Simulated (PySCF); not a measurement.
Isomers of C7H9NOSi, mass 151.045 u with the commonest isotopes. The calculation used PBE0/pcSseg-1 in PySCF (dipole) on a GFN2-xTB geometry, gas phase. One conformer each, none proved a minimum here; rigid rotors.

**Question.** Order these by rotational constant B, smallest first.
A. `[O:1]=[CH:2][NH:3][C@:4]12[CH:5]=[CH:6][C@@:7]1([SiH3:8])[CH:9]=[CH:10]2` with O1–C2–N3–C4 1°, C2–N3–C4–C5 107°
B. `[CH3:1]/[C:2]([CH:3]=[O:4])=[CH:5]/[CH:6]=[CH:7]/[SiH2:8][C:9]#[N:10]` with C1–C2–C3–O4 -176°, C2–C5–C6–C7 -178°, C6–C7–Si8–C9 147°
C. `[N:1]#[C:2][CH2:3][CH2:4][O:5][C:6]1=[CH:7][SiH2:8][CH:9]=[CH:10]1` with C2–C3–C4–O5 180°, C3–C4–O5–C6 180°, C4–O5–C6–C7 0°
D. `[O:1]=[CH:2][NH:3][SiH2:4][c:5]1[cH:6][cH:7][cH:8][cH:9][cH:10]1` with O1–C2–N3–Si4 0°, C2–N3–Si4–C5 178°, N3–Si4–C5–C6 120°
E. `[CH2:1]=[C:2]1[CH:3]=[C:4]([C:5](=[O:6])[SiH2:7][NH2:8])[C:9]1=[CH2:10]` with C3–C4–C5–O6 177°, C4–C5–Si7–N8 170°, C5–Si7–N8–H 167° and 19°
F. `[CH:1]#[C:2][C@@H:3]1[CH2:4][SiH2:5][O:6][CH2:7][C@H:8]1[C:9]#[N:10]` with C2–C3–C4–Si5 -175°, C3–C4–Si5–O6 36°, C4–Si5–O6–C7 -35°, Si5–O6–C7–C8 48°
G. `[O:1]=[CH:2][c:3]1[cH:4][cH:5][c:6]([NH:7][SiH3:8])[cH:9][cH:10]1` with O1–C2–C3–C4 0°, C5–C6–N7–Si8 -179°

**Answer.** B (393.6 MHz), C (432.4 MHz), G (505.6 MHz), D (542.5 MHz), E (623.7 MHz), F (937.7 MHz), A (1363 MHz).

**Question.** Order these by radius of gyration √(Σ m r²/M), smallest first.
A. `[N:1]#[C:2][CH2:3][CH2:4][O:5][C:6]1=[CH:7][SiH2:8][CH:9]=[CH:10]1` with C2–C3–C4–O5 180°, C3–C4–O5–C6 180°, C4–O5–C6–C7 0°
B. `[CH2:1]=[C:2]1[CH:3]=[C:4]([C:5](=[O:6])[SiH2:7][NH2:8])[C:9]1=[CH2:10]` with C3–C4–C5–O6 177°, C4–C5–Si7–N8 170°, C5–Si7–N8–H 167° and 19°
C. `[CH3:1]/[C:2]([CH:3]=[O:4])=[CH:5]/[CH:6]=[CH:7]/[SiH2:8][C:9]#[N:10]` with C1–C2–C3–O4 -176°, C2–C5–C6–C7 -178°, C6–C7–Si8–C9 147°
D. `[CH:1]#[C:2][C@@H:3]1[CH2:4][SiH2:5][O:6][CH2:7][C@H:8]1[C:9]#[N:10]` with C2–C3–C4–Si5 -175°, C3–C4–Si5–O6 36°, C4–Si5–O6–C7 -35°, Si5–O6–C7–C8 48°
E. `[O:1]=[CH:2][NH:3][C@:4]12[CH:5]=[CH:6][C@@:7]1([SiH3:8])[CH:9]=[CH:10]2` with O1–C2–N3–C4 1°, C2–N3–C4–C5 107°
F. `[O:1]=[CH:2][c:3]1[cH:4][cH:5][c:6]([NH:7][SiH3:8])[cH:9][cH:10]1` with O1–C2–C3–C4 0°, C5–C6–N7–Si8 -179°
G. `[O:1]=[CH:2][NH:3][SiH2:4][c:5]1[cH:6][cH:7][cH:8][cH:9][cH:10]1` with O1–C2–N3–Si4 0°, C2–N3–Si4–C5 178°, N3–Si4–C5–C6 120°

**Answer.** E (2.004 Å), D (2.308 Å), B (2.570 Å), G (2.619 Å), F (2.712 Å), A (2.922 Å), C (3.094 Å).

**Question.** Order these by dipole moment, smallest first.
A. `[O:1]=[CH:2][c:3]1[cH:4][cH:5][c:6]([NH:7][SiH3:8])[cH:9][cH:10]1` with O1–C2–C3–C4 0°, C5–C6–N7–Si8 -179°
B. `[CH:1]#[C:2][C@@H:3]1[CH2:4][SiH2:5][O:6][CH2:7][C@H:8]1[C:9]#[N:10]` with C2–C3–C4–Si5 -175°, C3–C4–Si5–O6 36°, C4–Si5–O6–C7 -35°, Si5–O6–C7–C8 48°
C. `[CH3:1]/[C:2]([CH:3]=[O:4])=[CH:5]/[CH:6]=[CH:7]/[SiH2:8][C:9]#[N:10]` with C1–C2–C3–O4 -176°, C2–C5–C6–C7 -178°, C6–C7–Si8–C9 147°
D. `[CH2:1]=[C:2]1[CH:3]=[C:4]([C:5](=[O:6])[SiH2:7][NH2:8])[C:9]1=[CH2:10]` with C3–C4–C5–O6 177°, C4–C5–Si7–N8 170°, C5–Si7–N8–H 167° and 19°
E. `[O:1]=[CH:2][NH:3][C@:4]12[CH:5]=[CH:6][C@@:7]1([SiH3:8])[CH:9]=[CH:10]2` with O1–C2–N3–C4 1°, C2–N3–C4–C5 107°
F. `[O:1]=[CH:2][NH:3][SiH2:4][c:5]1[cH:6][cH:7][cH:8][cH:9][cH:10]1` with O1–C2–N3–Si4 0°, C2–N3–Si4–C5 178°, N3–Si4–C5–C6 120°
G. `[N:1]#[C:2][CH2:3][CH2:4][O:5][C:6]1=[CH:7][SiH2:8][CH:9]=[CH:10]1` with C2–C3–C4–O5 180°, C3–C4–O5–C6 180°, C4–O5–C6–C7 0°

**Answer.** D (2.30 D), G (3.13 D), B (3.56 D), F (4.11 D), E (4.41 D), C (4.74 D), A (5.22 D).

```json
{"SMILES": "O=CN[C@]12C=C[C@@]1([SiH3])C=C2", "point group": "Cs", "Ia (u·Å²)": "329.58", "Ib (u·Å²)": "370.87", "Ic (u·Å²)": "513.01", "κ": "0.38", "μa (D)": "2.19", "μb (D)": "3.82", "μc (D)": "0.00"}
{"SMILES": "N#CCCOC1=C[SiH2]C=C1", "point group": "Cs", "Ia (u·Å²)": "126.99", "Ib (u·Å²)": "1168.71", "Ic (u·Å²)": "1283.38", "κ": "-0.98", "μa (D)": "2.70", "μb (D)": "1.59", "μc (D)": "0.00"}
{"SMILES": "C=C1C=C(C(=O)[SiH2]N)C1=C", "point group": "C1", "Ia (u·Å²)": "191.34", "Ib (u·Å²)": "810.23", "Ic (u·Å²)": "993.94", "κ": "-0.89", "μa (D)": "0.56", "μb (D)": "2.15", "μc (D)": "0.58"}
{"SMILES": "O=CN[SiH2]c1ccccc1", "point group": "C1", "Ia (u·Å²)": "136.89", "Ib (u·Å²)": "931.64", "Ic (u·Å²)": "1003.74", "κ": "-0.98", "μa (D)": "3.24", "μb (D)": "1.68", "μc (D)": "1.89"}
{"SMILES": "O=Cc1ccc(N[SiH3])cc1", "point group": "Cs", "Ia (u·Å²)": "114.51", "Ib (u·Å²)": "999.64", "Ic (u·Å²)": "1108.31", "κ": "-0.97", "μa (D)": "5.22", "μb (D)": "0.24", "μc (D)": "0.00"}
{"SMILES": "C#C[C@@H]1C[SiH2]OC[C@H]1C#N", "point group": "C1", "Ia (u·Å²)": "281.18", "Ib (u·Å²)": "538.97", "Ic (u·Å²)": "788.43", "κ": "-0.49", "μa (D)": "2.58", "μb (D)": "2.44", "μc (D)": "0.29"}
{"SMILES": "C/C(C=O)=C/C=C/[SiH2]C#N", "point group": "C1", "Ia (u·Å²)": "181.82", "Ib (u·Å²)": "1284.03", "Ic (u·Å²)": "1425.69", "κ": "-0.97", "μa (D)": "4.47", "μb (D)": "0.88", "μc (D)": "1.31"}
```

Timing: 7 timed runs behind this (PBE0/pcSseg-1 NMR shielding; inputs of 19 atoms) took 53 s to 2.7 min of wall time each (median 63 s), on one thread of Arm Neoverse V1 or Intel Xeon at 2.5 GHz (where recorded). Some hosts were shared with other jobs, which can slow a run.
